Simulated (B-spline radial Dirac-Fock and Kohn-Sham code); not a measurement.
## L3 emission of Bk

System: atomic berkelium, [Rn] 5f11 (not the ground configuration).

Model: independent-particle radiative and Coulomb Auger rates from relativistic LDA hole-state orbitals, with Dirac-Fock energies. Program: a B-spline atomic structure program.

| line | multipole | energy (eV) | width (meV) | share (%) |
| --- | --- | --- | --- | --- |
| Lℓ | E1 | 12881.2 | 223 | 4.88 |
| L3-M2 | E2 | 13287.5 | 2.95 | 0.0645 |
| L3-M3 | E2 | 14450.0 | 2.71 | 0.0591 |
| Lα2 | E1 | 15079.8 | 347 | 7.58 |
| Lα1 | E1 | 15305.5 | 3040 | 66.5 |
| Lβ6 | E1 | 17680.1 | 57.8 | 1.26 |
| Lβ15 | E1 | 18475.5 | 70.8 | 1.55 |
| Lβ2 | E1 | 18532.1 | 654 | 14.3 |
| L3-N6 | E2 | – | 1.12 | 0.0246 |
| L3-N7 | E2 | – | 6.17 | 0.135 |
| Lβ7 | E1 | 19030.0 | 15.5 | 0.339 |
| L3-O4 | E1 | 19298.7 | 14.5 | 0.316 |
| Lβ5 | E1 | 19310.4 | 133 | 2.91 |
| L3-P1 | E1 | 19374.2 | 2.98 | 0.0651 |

The listed lines hold 99.9 % of the radiative rate. A dash stands for an energy that rests on an unreliable hole state. The radiative width is 4.58 eV in the length form and 4.65 eV in the velocity form; the two differ because the transition energies are not eigenvalue differences of the potential that gave the orbitals.

Values without a named source are computed, but for edge energies of neutral atoms, which are taken from tables.
